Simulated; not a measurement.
Results of a calculation; reference values are marked as such.
All-electron atom: Nb+ in [Kr] 4d4.

Level of theory: Dirac Kohn-Sham, exchange-only LDA, spin-unpolarised, spherical densities, point nucleus; open shells fill j = l - 1/2 first (a radial shooting solver on a logarithmic mesh with Libxc functionals).

Energy parts (hartree):
total: -3812.06545
kinetic: 3947.70167
electron-nucleus: -9207.40275
Hartree: 1558.44599
exchange: -110.81037

Orbitals (lengths in bohr, moments of r in powers of bohr):
orbital,occ.,eigenvalue (hartree),<r>,<1/r>,<r^2>
1s1/2,2,-690.0399,0.03613,42.35,0.001761
2s1/2,2,-96.66331,0.1579,9.613,0.02945
2p1/2,2,-88.78517,0.1347,9.595,0.02227
2p3/2,4,-85.27187,0.1392,9.159,0.02365
3s1/2,2,-16.25109,0.4440,3.269,0.2261
3p1/2,2,-13.28379,0.4393,3.169,0.2251
3p3/2,4,-12.71427,0.4499,3.064,0.2358
3d3/2,4,-7.45334,0.4315,2.870,0.2248
3d5/2,6,-7.34726,0.4350,2.842,0.2283
4s1/2,2,-2.33316,1.160,1.179,1.528
4p1/2,2,-1.51263,1.284,1.053,1.896
4p3/2,4,-1.43461,1.316,1.022,1.994
4d3/2,4,-0.30957,2.096,0.6494,5.426
4d5/2,0,-0.30361,2.121,0.6414,5.561
5s1/2,0,-0.32424,3.419,0.3742,13.26
5p1/2,0,-0.19524,4.340,0.2921,21.50
5p3/2,0,-0.18954,4.438,0.2852,22.47

The highest occupied level is 4d3/2 at -8.424 eV. The configuration is held as typed, so some empty levels lie below it. The density falls to 0.001 e/bohr^3 at r = 4.14 bohr. For comparison, the ionisation energy in NIST's Atomic Spectra Database is 14.320 eV (semi-empirical). In exact Kohn-Sham theory the highest level is minus the ionisation energy, but local and semilocal functionals leave it too shallow, through self-interaction and a potential that decays too fast; potentials with the right tail come closer.

Beside tabulated values, note that spin-unpolarised runs miss the spin-polarisation part of the exchange energy of open shells.

Time and hardware: the run behind this took 0.14 s of wall time on one thread (processor not recorded).
